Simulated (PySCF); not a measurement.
Geometry (Å), atoms numbered from 1 in this order:
```xyz
19

Ru    0.060    0.209   -0.402
C     0.813    1.101    1.465
C     1.348   -0.229    1.380
C     0.270   -1.142    1.377
C    -0.954   -0.392    1.497
C    -0.608    0.981    1.580
H     1.387    2.025    1.525
H     2.405   -0.488    1.312
H     0.355   -2.228    1.329
H    -1.960   -0.803    1.576
H    -1.308    1.810    1.690
C     1.559    0.423   -1.530
O     2.503    0.580   -2.145
C    -0.845    1.598   -1.300
O    -1.383    2.478   -1.783
N    -0.807   -1.279   -1.699
H    -1.780   -1.469   -1.458
H    -0.310   -2.169   -1.644
H    -0.805   -1.013   -2.686
```

Total charge +1.

Geometry: PBE0-D3(BJ)/def2-SVP; GIAO absolute shieldings from PySCF, gas phase, scalar relativity only through the core potential, averaged over equivalent atoms.

At PBE0/pcSseg-1 (def2-TZVP on Ru) (250 basis functions, 95 s wall time on 1 thread of an Arm Neoverse V1, shared host):
| atoms | σ (ppm) |
| --- | --- |
| C12/C14 | -33.5 |
| C2/C3/C4/C5/C6 | 91.3 |
| H7/H8/H9/H10/H11 | 25.85 |
| H17/H18/H19 | 29.85 |
| O13/O15 | -107.0 |
| N16 | 297.9 |

Task: Estimate the result of repeating the calculation with wB97X-D/pcSseg-1 (def2-TZVP on Ru).

Result: 
```tsv
atoms	σ at wB97X-D/pcSseg-1 (def2-TZVP on Ru)	change
C12/C14	-36.6	-3.1
C2/C3/C4/C5/C6	91.7	+0.4
H7/H8/H9/H10/H11	26.01	+0.16
H17/H18/H19	30.09	+0.24
O13/O15	-111.3	-4.3
N16	300.5	+2.6
```

The largest change is at O13/O15 (oxygen bonded to C). Cost: 250 basis functions, 99 s wall time on 1 thread of an Arm Neoverse V1, shared host.

Ru is described by an effective core potential, so it has no shielding of its own here; spin–orbit effects on the atoms bonded to it, which can be large, are absent, and the values of these neighbours are rough. The averaged C atoms aren't alike in the static structure (σ from 82 to 111 ppm); the average presumes fast exchange among these sites.
